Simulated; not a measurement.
Gas-phase electronic energies from the program, PBE0-D4/def2-TZVP geometries. CBS: MP2 limit from def2 TZ/QZ plus the TZ coupled-cluster correction, frozen cores. This one scheme is used for every species. Functionals use def2-TZVPP. B3LYP here is the variant with VWN-RPA as its local correlation; programs differ in this. One conformer a species, not always the lowest.

Reaction (hydrogenolysis of the Si–O bond): `O[SiH2]C[SiH2]F` + H₂ → `F[SiH2]C[SiH3]` + H₂O

`O[SiH2]C[SiH2]F`:

```xyz
12

O    -1.825   -0.053   -2.003
Si   -0.333   -0.088   -1.301
C    -0.429   -0.029    0.565
Si    1.167    0.314    1.445
F     2.279   -0.734    0.956
H    -2.352   -0.852   -1.979
H     0.406   -1.314   -1.707
H     0.362    1.122   -1.802
H    -1.124    0.775    0.841
H    -0.852   -0.967    0.943
H     1.665    1.675    1.126
H     1.035    0.154    2.915
```

H₂:

Cartesian coordinates in Å:
```
H -0.334 -0.165 -0.006
H 0.334 0.165 0.006
```

`F[SiH2]C[SiH3]`:

Z-matrix (Å, degrees):
```
Si
C 1 1.852
F 1 1.604 2 109.9
H 1 1.484 2 111.0 3 118.5
H 1 1.484 2 111.0 3 -118.5
Si 2 1.876 1 114.8 3 179.8
H 2 1.096 1 108.9 3 -58.6
H 2 1.096 1 108.9 3 58.1
H 6 1.487 2 110.3 1 59.9
H 6 1.486 2 110.5 1 180.0
H 6 1.487 2 110.3 1 -59.9
```

H₂O:

```xyz
3

O    -0.120    0.362    0.079
H    -0.476   -0.241   -0.577
H     0.596   -0.121    0.498
```

| level | ΔE (kJ/mol) | difference from CCSD(T)/CBS |
| --- | --- | --- |
| PBE-D4 | 64.8 | -4.6 |
| r2SCAN-D4 | 75.1 | 5.7 |
| PBE0-D4 | 64.0 | -5.4 |
| B3LYP-D4 | 71.7 | 2.3 |
| ωB97X-V | 70.1 | 0.7 |
| ωB97M-V | 72.0 | 2.6 |
| B2PLYP | 71.0 | 1.6 |
| PBE | 61.8 | -7.6 |
| r2SCAN | 74.2 | 4.8 |
| PBE0 | 61.5 | -7.9 |
| B3LYP | 67.0 | -2.4 |
| HF/def2-TZVPP | 65.6 | -3.8 |
| MP2/def2-TZVPP | 75.2 | 5.8 |
| SCS-MP2/def2-TZVPP | 72.9 | 3.5 |
| CCSD/def2-TZVPP | 66.7 | -2.7 |
| CCSD(T)/def2-TZVPP | 68.7 | -0.7 |
| HF/def2-QZVPP | 66.1 | -3.3 |
| MP2/def2-QZVPP | 75.8 | 6.4 |
| SCS-MP2/def2-QZVPP | 73.5 | 4.1 |
| HF/CBS(def2) | 66.2 | -3.2 |
| MP2/CBS(def2) | 75.9 | 6.5 |
| CCSD/CBS(def2) | 67.4 | -2.0 |
| CCSD(T)/CBS | 69.4 | 0 |

Largest T1 diagnostic among the species: 0.011.

In def2-TZVPP, CCSD(T) changes the Hartree–Fock value by +3.1 kJ/mol (the triples alone add +2.0 kJ/mol) and MP2 changes it by +9.6 kJ/mol. The D4 term adds +4.7 kJ/mol with B3LYP and +2.6 kJ/mol with PBE0; it sums over pairs of atoms, weighted by their polarisabilities, and B3LYP, whose exchange is more repulsive, gets the larger term.

CCSD(T)/CBS has its own doubt, a few kJ/mol and more with outer-core shells, so smaller differences from it don't rank the levels.

Wall times of runs on species here (2 to 12 atoms): B97M-V/def2-TZVPP single point (3 runs), 0.15 to 6 s each; PBE0-D4/def2-TZVP vibrational analysis (3 runs), 0.15 to 92 s each; PBE0-D4/def2-TZVPP single point (4 runs), 0.05 to 3.5 s each; wB97X-V/def2-TZVPP single point (4 runs), 0.15 to 9 s each; PBE0-D4/def2-TZVP relaxation (4 runs), 0.15 to 56 s each; CCSD(T)/def2-TZVPP single point (4 runs), 0.1 s to 3.4 min each. They ran on 2 to 4 threads of AMD EPYC 7B13 or Arm Neoverse V1 (where recorded). Some hosts were shared, and the program was a development build.
